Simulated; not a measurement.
Reaction (ligand exchange at a Ge–O bond): `CC#C[O][GeH3]` + `NB(O)Cl` → `NB(Cl)[O][GeH3]` + `CC#CO`

Calculated with an electronic-structure code (gas phase, PBE0-D4/def2-TZVP geometries, no zero-point term in ΔE). CCSD(T)/CBS is the MP2 limit (def2-TZVPP, def2-QZVPP) plus CCSD(T) − MP2 in def2-TZVPP, frozen cores. DFT in def2-TZVPP. B3LYP here is the variant with VWN-RPA as its local correlation; programs differ in this. For Ge outer-core shells are correlated without core-valence functions, which leaves a few kJ/mol of doubt a bond. Scalar relativity is left out up to krypton. One conformer a species, not always the lowest.

```tsv
level	ΔE (kJ/mol)	difference from CCSD(T)/CBS
PBE-D4	22.4	3.7
r2SCAN-D4	22.7	4.0
PBE0-D4	20.8	2.1
B3LYP-D4	20.8	2.1
ωB97X-V	19.7	1.0
ωB97M-V	19.8	1.1
B2PLYP	22.1	3.4
PBE	23.6	4.9
r2SCAN	23.0	4.3
PBE0	22.0	3.3
B3LYP	22.8	4.1
HF/def2-TZVPP	19.2	0.5
MP2/def2-TZVPP	21.8	3.1
SCS-MP2/def2-TZVPP	20.9	2.2
CCSD/def2-TZVPP	18.6	-0.1
CCSD(T)/def2-TZVPP	19.0	0.3
HF/def2-QZVPP	18.7	0.0
MP2/def2-QZVPP	21.5	2.8
SCS-MP2/def2-QZVPP	20.6	1.9
HF/CBS(def2)	18.6	-0.1
MP2/CBS(def2)	21.5	2.8
CCSD/CBS(def2)	18.3	-0.4
CCSD(T)/CBS	18.7	0
```

Largest T1 diagnostic among the species: 0.012.

CCSD(T)/CBS has its own doubt, a few kJ/mol and more with outer-core shells, so smaller differences from it don't rank the levels.

Wall times of runs on species here (7 to 11 atoms): PBE-D4/def2-TZVPP single point (4 runs), 1.4 to 2.6 s each; CCSD(T)/def2-TZVPP single point (4 runs), 24 s to 4.4 min each. They ran on 2 to 4 threads of Arm Neoverse V1 or Intel Xeon Platinum 8488C (where recorded). Some hosts were shared, and the program was a development build.
